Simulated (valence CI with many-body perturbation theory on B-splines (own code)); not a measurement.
# Rn⁷⁹⁺: electric-dipole lines

Calculated by configuration interaction combined with many-body perturbation theory (CI+MBPT): five valence electrons over a frozen Dirac-Fock core [He], radial functions for each j: 9 s, 9 p, 8 d, 6 f, 3 g, 1 h, with the one-electron correlation potential Σ1, the two-electron term Σ2, the three-electron term Σ3, Breit, model QED; selected CI, second order for the rest (own B-spline code, finite nucleus).

No measured spectrum was set against this ion. As an estimate, large intervals hold to a few tenths of a per cent, small ones and those within an open d or f shell to about a per cent. Among the levels kept, up to 1200 cm⁻¹ of a level comes from second order outside the variational space, and about a tenth of that is noise between levels of different J, which matters for small intervals.

Lines 151 to 200 of 257 in falling wavelength, among levels below 1210.1 Ry, chosen from the strongest by gf and those to the six lowest levels. Wavelengths and rates use the calculated energies. Electric multipoles are in the length gauge, E1 and E2 with the static RPA response of the core. Weak lines are less certain than strong ones. Lines between different terms over intervals too small for the method are left out, as are lines whose strength nearly cancels. The highest levels of a list are the least certain.

Levels are named by their leading jj configuration (3d3/2^4 stands for four electrons in 3d with j = 3/2), which in mixed levels can hold well under half, so a name can repeat and another be missing. Letters in brackets count levels of one name in rising energy.

```tsv
λ vac (Å)	Upper	Lower	A (s⁻¹)	S (a.u.) with core polarisation	S without
1.008	(2s^2 2p1/2 2p3/2 3p3/2) J=3/2 [a]	(2s 2p1/2^2 2p3/2^2) J=1/2	8.82e+10	1.79e-07	1.79e-07
1.006	(2s^2 2p1/2 2p3/2 3p3/2) J=3/2 [b]	(2s 2p1/2^2 2p3/2^2) J=1/2	1.80e+11	3.62e-07	3.61e-07
1.005	(2s 2p1/2^2 2p3/2 3p1/2) J=3/2 [a]	(2s^2 2p1/2 2p3/2^2) J=1/2	1.06e+11	2.13e-07	2.12e-07
1.002	(2s^2 2p1/2 2p3/2 3p3/2) J=1/2 [b]	(2s 2p1/2^2 2p3/2^2) J=1/2	1.97e+11	1.95e-07	1.96e-07
0.9992	(2s 2p1/2^2 2p3/2 3p1/2) J=5/2	(2s^2 2p1/2 2p3/2^2) J=5/2	1.65e+11	4.87e-07	4.87e-07
0.9992	(2s 2p1/2^2 2p3/2 3p1/2) J=3/2 [a]	(2s^2 2p1/2 2p3/2^2) J=5/2	5.48e+10	1.08e-07	1.08e-07
0.9983	(2s^2 2p1/2 2p3/2 3p3/2) J=5/2 [a]	(2s 2p1/2^2 2p3/2^2) J=5/2	7.33e+11	2.16e-06	2.16e-06
0.9975	(2s^2 2p1/2 2p3/2 3p3/2) J=3/2 [a]	(2s 2p1/2^2 2p3/2^2) J=5/2	3.04e+11	5.97e-07	5.96e-07
0.9974	(2s 2p1/2^2 2p3/2 3p1/2) J=5/2	(2s^2 2p1/2 2p3/2^2) J=3/2	2.39e+10	7.02e-08	7.00e-08
0.9974	(2s 2p1/2^2 2p3/2 3p1/2) J=3/2 [a]	(2s^2 2p1/2 2p3/2^2) J=3/2	1.15e+12	2.25e-06	2.25e-06
0.9971	(2s^2 2p1/2 2p3/2 3p3/2) J=7/2	(2s 2p1/2^2 2p3/2^2) J=5/2	3.61e+10	1.41e-07	1.41e-07
0.9961	(2s 2p1/2^2 2p3/2 3p1/2) J=1/2	(2s^2 2p1/2 2p3/2^2) J=1/2	1.14e+11	1.11e-07	1.11e-07
0.9960	(2s 2p1/2^2 2p3/2 3p1/2) J=3/2 [b]	(2s^2 2p1/2 2p3/2^2) J=1/2	2.60e+11	5.08e-07	5.07e-07
0.9949	(2s^2 2p1/2 2p3/2 3p3/2) J=3/2 [b]	(2s 2p1/2^2 2p3/2^2) J=5/2	1.43e+11	2.78e-07	2.77e-07
0.9942	(2s^2 2p1/2 2p3/2 3p3/2) J=5/2 [b]	(2s 2p1/2^2 2p3/2^2) J=5/2	1.29e+11	3.75e-07	3.76e-07
0.9906	(2s 2p1/2^2 2p3/2 3p1/2) J=3/2 [b]	(2s^2 2p1/2 2p3/2^2) J=5/2	5.43e+11	1.04e-06	1.04e-06
0.9889	(2s 2p1/2^2 2p3/2 3p1/2) J=1/2	(2s^2 2p1/2 2p3/2^2) J=3/2	1.50e+11	1.43e-07	1.43e-07
0.9888	(2s 2p1/2^2 2p3/2 3p1/2) J=3/2 [b]	(2s^2 2p1/2 2p3/2^2) J=3/2	3.67e+11	7.01e-07	7.00e-07
0.9676	(2s 2p1/2^2 2p3/2 3d3/2) J=3/2 [a]	(2s 2p1/2^2 2p3/2^2) J=1/2	1.76e+14	3.15e-04	3.15e-04
0.9670	(2s 2p1/2^2 2p3/2 3d3/2) J=1/2 [a]	(2s 2p1/2^2 2p3/2^2) J=1/2	1.00e+14	8.97e-05	8.97e-05
0.9613	(2s^2 2p1/2 2p3/2 3d3/2) J=3/2 [a]	(2s^2 2p1/2 2p3/2^2) J=1/2	1.08e+14	1.90e-04	1.90e-04
0.9607	(2s^2 2p1/2 2p3/2 3d3/2) J=1/2 [a]	(2s^2 2p1/2 2p3/2^2) J=1/2	1.54e+14	1.35e-04	1.35e-04
0.9600	(2s 2p1/2^2 2p3/2 3d3/2) J=3/2 [b]	(2s 2p1/2^2 2p3/2^2) J=3/2	2.02e+14	3.53e-04	3.54e-04
0.9599	(2s 2p1/2^2 2p3/2 3d3/2) J=3/2 [b]	(2s 2p1/2^2 2p3/2^2) J=1/2	5.11e+13	8.93e-05	8.93e-05
0.9597	(2s 2p1/2^2 2p3/2 3d3/2) J=5/2 [b]	(2s 2p1/2^2 2p3/2^2) J=3/2	7.04e+13	1.84e-04	1.84e-04
0.9588	(2s 2p1/2^2 2p3/2 3d3/2) J=1/2 [b]	(2s 2p1/2^2 2p3/2^2) J=3/2	2.65e+14	2.31e-04	2.31e-04
0.9587	(2s 2p1/2^2 2p3/2 3d3/2) J=1/2 [b]	(2s 2p1/2^2 2p3/2^2) J=1/2	2.62e+14	2.28e-04	2.28e-04
0.9583	(2s^2 2p1/2 2p3/2 3d3/2) J=3/2 [b]	(2s^2 2p1/2 2p3/2^2) J=1/2	1.70e+14	2.96e-04	2.96e-04
0.9582	(2s 2p1/2^2 2p3/2 3d3/2) J=5/2 [a]	(2s 2p1/2^2 2p3/2^2) J=5/2	2.53e+14	6.58e-04	6.58e-04
0.9577	(2s 2p1/2^2 2p3/2 3d3/2) J=3/2 [a]	(2s 2p1/2^2 2p3/2^2) J=5/2	4.41e+14	7.64e-04	7.65e-04
0.9575	(2s 2p1/2^2 2p3/2 3d3/2) J=7/2	(2s 2p1/2^2 2p3/2^2) J=5/2	7.85e+13	2.72e-04	2.72e-04
0.9574	(2s^2 2p1/2 2p3/2 3d3/2) J=1/2 [b]	(2s^2 2p1/2 2p3/2^2) J=1/2	1.20e+14	1.04e-04	1.04e-04
0.9568	(2s^2 2p1/2^2 3d3/2) J=3/2	(2s^2 2p1/2^2 2p3/2) J=3/2	4.80e+14	8.30e-04	8.30e-04
0.9562	(2s^2 2p1/2 2p3/2 3d3/2) J=3/2 [a]	(2s^2 2p1/2 2p3/2^2) J=5/2	8.29e+13	1.43e-04	1.43e-04
0.9562	(2s^2 2p1/2 2p3/2 3d3/2) J=5/2 [a]	(2s^2 2p1/2 2p3/2^2) J=5/2	2.51e+14	6.51e-04	6.51e-04
0.9550	(2s^2 2p1/2 2p3/2 3d3/2) J=7/2	(2s^2 2p1/2 2p3/2^2) J=5/2	9.69e+13	3.33e-04	3.33e-04
0.9546	(2s^2 2p1/2 2p3/2 3d3/2) J=3/2 [a]	(2s^2 2p1/2 2p3/2^2) J=3/2	3.02e+14	5.19e-04	5.19e-04
0.9546	(2s^2 2p1/2 2p3/2 3d3/2) J=5/2 [a]	(2s^2 2p1/2 2p3/2^2) J=3/2	1.02e+12	2.62e-06	2.62e-06
0.9539	(2s^2 2p1/2 2p3/2 3d3/2) J=1/2 [a]	(2s^2 2p1/2 2p3/2^2) J=3/2	2.86e+14	2.45e-04	2.45e-04
0.9537	(2s^2 2p1/2 2p3/2 3d3/2) J=5/2 [b]	(2s^2 2p1/2 2p3/2^2) J=5/2	4.09e+13	1.05e-04	1.05e-04
0.9533	(2s^2 2p1/2 2p3/2 3d3/2) J=3/2 [b]	(2s^2 2p1/2 2p3/2^2) J=5/2	4.05e+14	6.93e-04	6.93e-04
0.9521	(2s^2 2p1/2 2p3/2 3d3/2) J=5/2 [b]	(2s^2 2p1/2 2p3/2^2) J=3/2	1.00e+14	2.56e-04	2.56e-04
0.9516	(2s^2 2p1/2 2p3/2 3d3/2) J=3/2 [b]	(2s^2 2p1/2 2p3/2^2) J=3/2	1.84e+13	3.13e-05	3.13e-05
0.9515	(2s 2p1/2^2 2p3/2 3d5/2) J=5/2	(2s 2p1/2^2 2p3/2^2) J=3/2	3.26e+14	8.33e-04	8.33e-04
0.9507	(2s^2 2p1/2 2p3/2 3d3/2) J=1/2 [b]	(2s^2 2p1/2 2p3/2^2) J=3/2	2.41e+14	2.04e-04	2.04e-04
0.9503	(2s 2p1/2^2 2p3/2 3d5/2) J=3/2	(2s 2p1/2^2 2p3/2^2) J=3/2	1.09e+15	1.85e-03	1.85e-03
0.9502	(2s 2p1/2^2 2p3/2 3d5/2) J=3/2	(2s 2p1/2^2 2p3/2^2) J=1/2	9.84e+14	1.67e-03	1.67e-03
0.9502	(2s 2p1/2^2 2p3/2 3d3/2) J=3/2 [b]	(2s 2p1/2^2 2p3/2^2) J=5/2	9.75e+13	1.65e-04	1.65e-04
0.9499	(2s 2p1/2^2 2p3/2 3d3/2) J=5/2 [b]	(2s 2p1/2^2 2p3/2^2) J=5/2	8.37e+13	2.12e-04	2.12e-04
0.9454	(2s^2 2p1/2 2p3/2 3d5/2) J=3/2 [a]	(2s^2 2p1/2 2p3/2^2) J=1/2	9.77e+13	1.63e-04	1.63e-04
```

Timing: the calculation behind this took 2.5 min (wall time) on one thread of Arm Neoverse V2. The host was shared with other jobs.
